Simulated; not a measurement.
Final energies of ScO in kcal/mol relative to the state "doublet", each level at its own relaxed geometry (unnamed code in def2-TZVP; correlated levels with the program's default frozen cores; the program runs unrestricted). A few starts can't show that the lowest structure is among them.

The multiplicity alone is fixed; the levels may sit in different spatial states of the open shells.

CCSD(T) started from a stationary point reached with PBE0/def2-TZVP, and so inherits that basin.

The structure taken as zero, at frozen-core CCSD(T)/def2-TZVP:

```xyz
2

Sc    -0.0170    -0.0106    -0.8421
O      0.0170     0.0106     0.8421
```
Charge 0, spin multiplicity 2.

| state | ends at CCSD(T) as | PBE | r2SCAN | B3LYP (VWN5) | PBE0 | CCSD(T) |
|---|---|---|---|---|---|---|
| doublet | bonds of the start (C∞v) | 0.0 | 0.0 | 0.0 | 0.0 | 0.0 |
| quartet | bonds of the start (C∞v) | 79.3 | 69.2 | 68.1 | 67.2 | ? |

**Question.** Estimate the withheld CCSD(T) energies.

**Answer.** 
- quartet, CCSD(T): 76.1

Frozen core orbitals: 6, fewer than the noble-gas cores hold.
